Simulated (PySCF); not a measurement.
(E)-1-chloro-1-fluoroprop-1-ene (C3H4ClF), SMILES C(=C(/F)Cl)/C. Heavy atoms are numbered as in [CH3:1]/[CH:2]=[C:3](\[F:4])[Cl:5]. Hydrogens are named by the atom that carries them.

The structure is a stationary point at B3LYP-D3(BJ)/def2-SVP.

All values below come from PBE/def2-TZVP (PySCF).

ESP charges are fitted to the potential on shells at 1.4 to 2.0 van der Waals radii. Atomic charges (e), one atom of each kind:

```tsv
atom	IAO	ESP fit	Mulliken	meta-Löwdin
C1 (CH3)	-0.43	-0.26	-0.33	-0.34
C2 (CH)	-0.21	-0.05	-0.19	-0.18
C3	0.23	0.00	0.19	0.23
F4	-0.23	-0.05	-0.13	-0.22
Cl5	0.00	-0.05	-0.07	-0.02
H on C1	0.16	0.10	0.13	0.13
H on C2	0.17	0.10	0.13	0.14
```

Computed Mayer and Wiberg (Löwdin basis) orders of the bonds:
```json
[
 {"bond": "C1–C2", "Mayer": "1.00", "Wiberg": "1.31"},
 {"bond": "C2–C3", "Mayer": "1.83", "Wiberg": "2.01"},
 {"bond": "C3–F4", "Mayer": "1.13", "Wiberg": "1.79"},
 {"bond": "C3–Cl5", "Mayer": "1.17", "Wiberg": "1.74"}
]
```
